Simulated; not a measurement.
Results of a calculation; reference values are marked as such.
Fractional charge and spin in the 7s shell of fermium: the spin-up occupation runs from 0 to 1 and the spin-down occupation from 0 to 1; the fullest corner is Fm, [Rn] 5f(up 6, down 6) 7s(up 1, down 1). Code: a radial shooting solver on a logarithmic mesh with Libxc functionals. Model: scalar-relativistic Kohn-Sham, BLYP, spin-polarised, spherical densities, point nucleus. Energy (eV) above the fullest corner. The planes named below are the two flat planes that join the four corners, with an edge along up + down = one added electron.

down \ up       0     0.5      1
0          19.517  12.300  6.615
0.5        12.300   6.737  2.630
1           6.615   2.630  0.000

Corners above the fullest one (they belong to Fm+ and the next ion): (up 1, down 0) 6.615 eV, (up 0, down 1) 6.615 eV, (up 0, down 0) 19.517 eV. With half an added electron in each spin the energy lies 0.122 eV from the planes, and with half an added electron in spin up alone -0.766 eV. The planes are only a guide here: the flat-plane condition holds for ground states with one frontier orbital, while other shells are open and held unpolarised.

Time and hardware: 6 timed runs behind this took 0.51 to 0.54 s of wall time each (median 0.53 s), on one thread (processor not recorded).
